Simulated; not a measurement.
Coupled-cluster diagnostics for TeAu₂.

Geometry of the singlet (PBE0-D4/def2-TZVP):

```xyz
3

Au   -1.741   -0.558   -0.084
Au    1.696   -0.649    0.234
Te    0.046    1.207   -0.150
```

In the def2 sets Au, Te take a core potential; there is no spin–orbit coupling. Correlated methods freeze 4 core orbitals; core or outer-core shells of Au, Te are correlated, in sets that lack core-valence functions. The structure comes from a short search, and lower isomers may exist.

Estimate the CCSD(T) correlation energy, the shares of MP2 and (T), T1 and the reference's ⟨S²⟩ for: charge 0, singlet, own geometry in def2-TZVPP; and the rough time on 4 threads of Arm Neoverse N1 on a shared host.


```csv
state,basis,correlation (eV),MP2 share (%),(T) share (%),T1,⟨S²⟩ (pure),wall time
"charge 0, singlet, own geometry",def2-TZVPP,-44.366,103.8,3.5,0.025,0.00 (0.00),32 s
```
Customary marks for T1 are 0.02 (closed shells), 0.045 (open shells) and about 0.05 (3d metals). T1 exceeds 0.02 in 1 of 1 rows and 0.045 in 0; the higher it lies, the less the single-reference result can be trusted.
